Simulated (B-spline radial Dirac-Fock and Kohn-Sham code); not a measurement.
# Ionisation of each subshell: Po⁷⁴⁺

System: Po⁷⁴⁺ in the configuration [He] 2s2 2p6; nuclear rms radius 5.5628 fm (A = 209).

Calculated with an atomic code on a B-spline grid, using multi-electron Dirac-Fock with separately optimised hole states, Breit and Lamb-shift corrections added in first order. Electron correlation is not included. Energies are counted from the vacuum level.

All terms are in eV, carry their sign (relaxation lowers the binding energy) and add up to the binding energy; ⟨r⟩ is the mean radius of the orbital in the initial state.

```csv
subshell,−ε (Koopmans),relaxation,Breit,QED,binding energy,⟨r⟩ (bohr)
K,100979.6,-25.84,-334.36,-187.07,100432.3,0.016
L1,23842.1,-2.90,-38.79,-30.61,23769.8,0.064
L2,23254.6,-4.88,-65.80,-1.90,?,0.052
L3,20708.7,-3.13,-35.25,-4.22,20666.1,0.061
```

Task: Which binding energy belongs in the row of L2?

Result: 23182.0 eV, the sum of the terms in that row (to rounding).

For the deepest level, K (1s), the Breit terms make up -0.333 % of the binding energy, QED -0.186 % and orbital relaxation -0.026 %.

Spin-orbit splittings: 2p 2515.9 eV.

Going to the tabulated ground configuration of the next ion removes an electron from L3 (2p3/2), computed at 20666.1 eV. NIST lists 20670 ± 90 eV as the ionisation energy of this species (theoretical), +3.90 eV from the computed value, within the stated uncertainty.
